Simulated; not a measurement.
Consider the redistribution: `C[Si](N)(O)O[SiH3]` + `C[Si](C)(C)N` → `C[SiH](O)O[SiH3]` + `C[Si](C)(C)NN`.

Calculated with an electronic-structure code (gas phase, PBE0-D4/def2-TZVP geometries, no zero-point term in ΔE). CCSD(T)/CBS is the MP2 limit (def2-TZVPP, def2-QZVPP) plus CCSD(T) − MP2 in def2-TZVPP, frozen cores. Functionals use def2-TZVPP. Each species was taken in one conformer, which may not be the lowest.

```tsv
level	ΔE (kcal/mol)
r2SCAN-D4	60.6
CCSD/def2-TZVPP	60.8
SCS-MP2/def2-QZVPP	61.7
HF/CBS(def2)	61.2
```

(1) What does CCSD(T)/CBS give? (Estimate.)

Largest T1 diagnostic among the species: 0.011.

Answers

(1) Computed: +61.4 kcal/mol. The listed levels differ from it by -0.8, -0.6, 0.3, -0.2 kcal/mol.

From PBE to PBE0 (25 % exact exchange), in def2-TZVPP and without D4, ΔE moves by +2.0 kcal/mol.

CCSD(T)/CBS has its own doubt, a few kJ/mol and more with outer-core shells, so smaller differences from it don't rank the levels.

Wall time of a run on species here: PBE0-D4/def2-TZVP vibrational analysis, 2.5 min. It ran on 8 threads of Arm Neoverse V2. Shared host; development build.
